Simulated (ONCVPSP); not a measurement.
**Lr: ONCV pseudisation with LDA (Perdew-Zunger), fully relativistic reference atom.**

- Element: Lr (Z = 103)
- Generator: ONCVPSP 4.0.1
- Type: optimised norm-conserving Vanderbilt (ONCV)
- Functional: LDA (Perdew-Zunger)
- Relativity: fully relativistic
- Frozen core: [Xe] 4f14 5d10 6s2
- Valence charge: 23
- Reference configuration: 5f14 6p6 7s2 7p1
- Partial waves: 7s: rc 2.70 bohr, ncon 4, nbas 7, qcut 2.1 1/bohr, 2 projectors, debl 0.6 Ha; 6p+7p: rc 2.50 bohr, ncon 4, nbas 7, qcut 6.6 1/bohr, 3 projectors, debl 3 Ha; d scattering state at 0.16 Ha: rc 2.80 bohr, ncon 3, nbas 8, qcut 3.4 1/bohr, 2 projectors, debl 2.7 Ha; 5f: rc 1.05 bohr, ncon 4, nbas 8, qcut 16.1 1/bohr, 2 projectors, debl 2.4 Ha
- Local potential: polynomial inside 0.75 bohr (lpopt 5, dvloc0 2 Ha)
- Core correction: Teter function, fcfact 2.75, rcfact 1.65

Open shells are filled in proportion to 2j + 1.

In the d channel the program set the typed energies aside and used 0.050, 2.750 Ha (j = l + 1/2; the other j can differ).

All-electron outer shells of the reference configuration (LDA (Perdew-Zunger), scalar-relativistic, ld1.x):

```tsv
shell	level (eV)	outermost node (bohr)	outermost maximum (bohr)
6s	-73.99	0.62	1.07
6p	-32.61	0.72	1.32
5f	-14.47	0.35	0.76
7s	-6.82	1.40	2.79
7p	-1.99	1.84	4.22
```

Does the generator finish with these settings?

Yes, a potential is produced and its reference levels are reproduced.

Estimate the cutoffs (Ha) at which the residual kinetic energy of the hardest occupied pseudo-wave falls to 1 and 0.1 mHa per electron.

98 Ha and 111 Ha.

Does the potential have ghost states?

Ghosts flagged at negative energy: s at -838.3 eV, s at -267.0 eV, p3/2 at -327.2 eV, d5/2 at -229.1 eV, p1/2 at -214.7 eV and 1 more; GHOST(+) flagged for s at 43.3 eV. A true bound ghost makes a file unfit for plane-wave use.

Which valence shell sets the plane-wave cutoff?

5f: 98 Ha for 1 mHa per electron, against 11 Ha for 6p.

Its largest configuration-test error is -3.2 meV (5f14 6p6 7s1 7p2). 1 of 4 tests not solved or not reliable.

The ONCVPSP run behind this took 8 s of wall time on one thread (processor not recorded).
